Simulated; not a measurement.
Problem. Coulomb parameter of the 3d shell of the copper ion Cu+ in the model configuration [Ar] 3d8.5 4p1.5, as a second difference U = [E(n + 0.5) + E(n - 0.5) - 2 E(n)] / (0.5)^2 with all orbitals relaxed. "Bare": the charge of the atom changes with n. "Screened": the 4p shell takes up the change at fixed total charge, which measures U(3d,3d) + U(4p,4p) - 2 U(3d,4p). Method: scalar-relativistic Kohn-Sham, PBE, spin-unpolarised, spherical densities, finite nucleus; Fermi nuclear charge, rms radius 3.8823 fm; computed with a radial shooting solver on a logarithmic mesh with Libxc functionals. Estimate both.

Solution. U(bare) = 16.335 eV, U(screened by 4p) = 5.970 eV, against the Slater integral F0(3d,3d) = 28.184 eV with frozen orbitals.

Run times: 5 timed runs behind this took 0.11 to 0.13 s of wall time each (median 0.12 s), on one thread (processor not recorded).
